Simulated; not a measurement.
C2H6O2S2W⁺, that is WS2(OMe)2 with one electron fewer. The state is a doublet with charge 1. Geometry PBE-D4/def2-SVP, that of the neutral singlet; atoms count from 1.

Cartesian coordinates in Å:
```
W 0.204 -0.030 0.519
S 0.626 -1.823 1.648
S 0.714 1.657 1.769
O -1.618 0.025 0.101
C -2.901 -0.023 0.689
H -3.028 -0.963 1.268
H -3.663 0.013 -0.118
H -3.049 0.845 1.367
O 1.256 0.004 -1.027
C 2.598 0.062 -1.462
H 3.102 0.961 -1.046
H 2.609 0.118 -2.570
H 3.149 -0.847 -1.138
```

In the def2 sets W takes a core potential; there is no spin–orbit coupling.

Problem. Estimate the Mulliken populations from the PBE0/def2-TZVP orbitals of the program.

Solution. 
```csv
atom,charge (e),spin (α − β),d electrons
W1,1.13,-0.34,3.80
S2,-0.01,0.65,–
S3,-0.01,0.65,–
O4,-0.37,0.02,–
C5,-0.20,0.00,–
H6,0.17,0.00,–
H7,0.19,0.00,–
H8,0.17,0.00,–
O9,-0.37,0.02,–
C10,-0.20,0.00,–
H11,0.17,0.00,–
H12,0.19,0.00,–
H13,0.17,0.00,–
```
Mulliken values depend strongly on the basis.

Problem. Where does the spin sit?

Solution. Summed by element: W -0.34, S 1.30, O 0.04, C 0.00, H 0.01, of 1 unpaired in all. Largest on single atoms: S2 0.65, S3 0.65, W1 -0.34.

Problem. And the Mayer bond orders between heavy atoms (over 0.3)?

Solution. W1–S2 1.88 (2.16 Å); W1–S3 1.88 (2.16 Å); W1–O4 1.20 (1.87 Å); W1–O9 1.20 (1.87 Å); O4–C5 0.86 (1.41 Å); O9–C10 0.86 (1.41 Å).
